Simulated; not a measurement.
Total energies of C3H12InN (`C[N+](C)(C)[InH3-]`).

```
atom    x (Å)    y (Å)    z (Å)
  C1  -1.3023  -0.7816  -0.2486
  N2  -0.0044  -0.1174  -0.1731
  C3   0.1910   0.7547  -1.3274
  C4   1.0695  -1.1030  -0.0902
 In5   0.0453   1.2211   1.8010
  H6  -2.0944  -0.0324  -0.2781
  H7  -1.3721  -1.4119  -1.1458
  H8  -1.4457  -1.4042   0.6352
  H9   1.1501   1.2664  -1.2400
 H10  -0.6011   1.5038  -1.3571
 H11   0.1756   0.1803  -2.2638
 H12   2.0285  -0.5911  -0.0030
 H13   1.0862  -1.7452  -0.9814
 H14   0.9261  -1.7254   0.7938
 H15  -1.3046   2.2329   1.3804
 H16  -0.2032  -0.0832   2.9234
 H17   1.6556   1.8362   1.5747
```

Total charge 0; spin multiplicity 1. Correlated methods include outer-core shells of In, which these sets cover unevenly. In: def2 effective core potential. The geometry is a stationary point of PBE0-D4/def2-TZVP. Basis def2-TZVPP.

RPA on PBE orbitals: Hartree–Fock energy of these orbitals -364.21136 Eh, correlation -1.75986 Eh (frozen core).

| functional | energy without D4 (Eh) | D4 term (kJ/mol) |
| --- | --- | --- |
| LDA (SPW92) | -364.51491 | – |
| PBE | -366.20502 | -39.0 |
| revPBE | -366.44334 | -119.8 |
| BLYP | -366.30189 | -84.8 |
| r2SCAN | -366.42042 | -10.0 |
| B97M-V | -366.46557 | – |
| PBE0 | -366.23906 | -33.1 |
| B3LYP | -366.53995 | -62.2 |
| r2SCANh | -366.40037 | -10.6 |
| r2SCAN0 | -366.37174 | -11.6 |
| HSE06 (plane-wave form) | -366.22596 | -30.8 |
| BHLYP | -366.26356 | -46.9 |
| CAM-B3LYP | -366.34177 | -33.5 |
| LC-ωPBE | -366.39570 | – |
| ωB97X-V | -366.39457 | – |
| ωB97M-V | -366.29809 | – |
| B2PLYP | -366.07581 | – |
| PBE-QIDH | -366.01826 | – |

B3LYP takes the VWN-RPA correlation (the form of Gaussian; ORCA's B3LYP/G). HSE06 is the plane-wave form, built on full-range PBE exchange. The double hybrids freeze the cores in their second-order part.

LC-ωPBE has ω = 0.4 bohr⁻¹.

Wall-clock times of runs on this molecule (17 atoms): LC-wPBE/def2-TZVPP single point, 4.1 s; PBE0-D4/def2-TZVPP single point, 4.9 s; wB97X-V/def2-TZVPP single point, 13 s; B97M-V/def2-TZVPP single point, 15 s; wB97M-V/def2-TZVPP single point, 19 s; PBE0-D4/def2-TZVP relaxation, 34 s. They ran on 4 threads of Arm Neoverse V2. The hosts were shared, and the program was a development build.
